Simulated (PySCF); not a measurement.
Stepwise substitution at one centre (Sn OCH3-C2H5). Isolated molecules, 0 K electronic values unless said otherwise. One relaxed conformer stands for each flexible species; it need not be the lowest. Strings in code marks are SMILES.

The LUMO from two functionals at the same geometries (PBE0-D4/def2-SVP), both in PySCF: PBE-D3(BJ)/def2-TZVP and B3LYP-D3(BJ)/def2-TZVP. B3LYP has the VWN-RPA correlation part, as in Gaussian. 

```tsv
species	PBE-D3(BJ)/def2-TZVP (eV)
0 of 4 OCH3 replaced by C2H5 (`[O](C)[Sn]([O]C)([O]C)[O]C`)	-2.65
1 of 4 OCH3 replaced by C2H5	-1.75
2 of 4 OCH3 replaced by C2H5 (`[CH2](C)[Sn]([O]C)([CH2]C)[O]C`)	-1.01
```

Task: What does B3LYP-D3(BJ)/def2-TZVP give for each?

Result: 
- 0 of 4 OCH3 replaced by C2H5 (`[O](C)[Sn]([O]C)([O]C)[O]C`): -1.97
- 1 of 4 OCH3 replaced by C2H5: -1.08
- 2 of 4 OCH3 replaced by C2H5 (`[CH2](C)[Sn]([O]C)([CH2]C)[O]C`): -0.38
Over these rows, drawn at random from the members with no instability flagged (it was tested for open shells, ions and some series alone), PBE minus B3LYP-D3(BJ): mean -0.66 eV, from -0.68 eV to -0.63 eV.
